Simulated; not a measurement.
Input:

Input:
```yaml
crystal:
  periodic: [false, false, false]
  atoms:
    - {symbol: Hg, position_ang: [-0.00939283, 0.25671129, 0.06036335]}
    - {symbol: Cl, position_ang: [1.77579843, -0.14127887, -1.83710570]}
    - {symbol: Cl, position_ang: [-1.73159686, -1.06677427, 1.55304286]}
basis:
  gaussian:
    orbitals: def2-TZVPP
total_charge: -1
magnetization: {spin_polarized: true, initial_magnetization: 1}
correlation: {method: ccsd_t, electrons: outside_noble_gas}
```

Task: Predict the final energy.

Result: -1072.50437 Eh (CCSD(T)/def2-TZVPP). The basis has 143 functions.

The spin state was set by rule; other spins were not relaxed.
